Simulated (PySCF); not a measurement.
Al(Me)(Cl) (CH3AlCl), SMILES [CH3][Al+][Cl], charge +1. Heavy atoms are numbered as in [Al+:1]([CH3:2])[Cl:6]. Hydrogens are named by the atom that carries them.

Geometry optimised at B3LYP-D3(BJ)/def2-TZVP. The spin state was assumed, not searched. The isomer is the one that the SMILES or the coordinates give; other isomers of the formula were not compared.

These are PySCF with PBE/def2-TZVPD values and carry that method's errors.

Mulliken values depend strongly on the basis, most of all with diffuse functions as here. ESP charges are fitted to the potential on shells at 1.4 to 2.0 van der Waals radii. Atomic charges (e), one atom of each kind:

```
atom      Mulliken  ESP fit    IAO  meta-Löwdin
--------  --------  -------  -----  -----------
Al1           0.59     0.86   1.23         1.09
C2 (CH3)     -0.47    -0.40  -0.78        -0.60
H on C2       0.24     0.17   0.23         0.20
Cl6           0.16     0.01  -0.13        -0.09
```
